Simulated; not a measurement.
Ts, 117 electrons, occupied as [Rn] 5f14 6d10 7s2 7p5 (a chosen configuration; the ground configuration is not known). All-electron calculation, scalar-relativistic Kohn-Sham, MS2 meta-GGA, spin-unpolarised, spherical densities, finite nucleus; meta-GGA in the generalised Kohn-Sham scheme; Fermi nuclear charge, rms radius 6.13 fm (estimated from 0.836 A^(1/3) + 0.57 fm). Program: a radial shooting solver on a logarithmic mesh with Libxc functionals.

Unscreened Slater integrals over Kohn-Sham orbitals (hartree).

integral,value
"F0(7p,7p)",0.31732
"F2(7p,7p)",0.17126
"F0(7p,7s)",0.36993
"G1(7p,7s)",0.17303
"F0(7p,6d)",0.39092
"F2(7p,6d)",0.13083
"G1(7p,6d)",0.051118
"G3(7p,6d)",0.042517
"F0(7p,6p)",0.40214
"F2(7p,6p)",0.097190
"G0(7p,6p)",0.014072
"G2(7p,6p)",0.019872
"F0(7s,7s)",0.48056
"F0(7s,6d)",0.54295
"G2(7s,6d)",0.17764
"F0(7s,6p)",0.57573
"G1(7s,6p)",0.074266
"F0(6d,6d)",0.66802
"F2(6d,6d)",0.36046
"F4(6d,6d)",0.24505
"F0(6d,6p)",0.74718
"F2(6d,6p)",0.38058
"G1(6d,6p)",0.43622
"G3(6d,6p)",0.27761
"F0(6p,6p)",0.87623
"F2(6p,6p)",0.48187

Derived for the open shells (J is the average intra-shell exchange parameter used in DFT+U). 7p: J = F2/5 = 0.03425 hartree.

The run behind this needed 0.15 s of wall time on one thread (processor not recorded).
